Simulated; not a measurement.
All-electron calculation, scalar-relativistic Kohn-Sham, r2SCAN, spin-unpolarised, spherical densities, finite nucleus; meta-GGA in the generalised Kohn-Sham scheme; Fermi nuclear charge, rms radius of each element as measured or else 0.836 A^(1/3) + 0.57 fm. Program: a radial shooting solver on a logarithmic mesh with Libxc functionals. Each species is in its NIST ground configuration. Rank Cm2+, Th2+, Np2+, U2+, Cf2+, Fm2+, Lr2+, Bk2+, Ac2+, Pu2+, Md2+, Es2+, Pa2+, No2+, Am2+ by Delta-SCF ionisation energy (eV), largest first.

Answer. No2+ 28.799, Md2+ 27.985, Fm2+ 27.141, Es2+ 26.263, Cf2+ 25.351, Bk2+ 24.402, Cm2+ 23.411, Am2+ 22.374, Pu2+ 21.286, Lr2+ 21.145, Np2+ 20.135, U2+ 18.910, Pa2+ 17.385, Th2+ 17.004, Ac2+ 16.760.

Cost: 30 timed runs behind this took 0.12 to 0.17 s of wall time each (median 0.16 s), on one thread (processor not recorded).
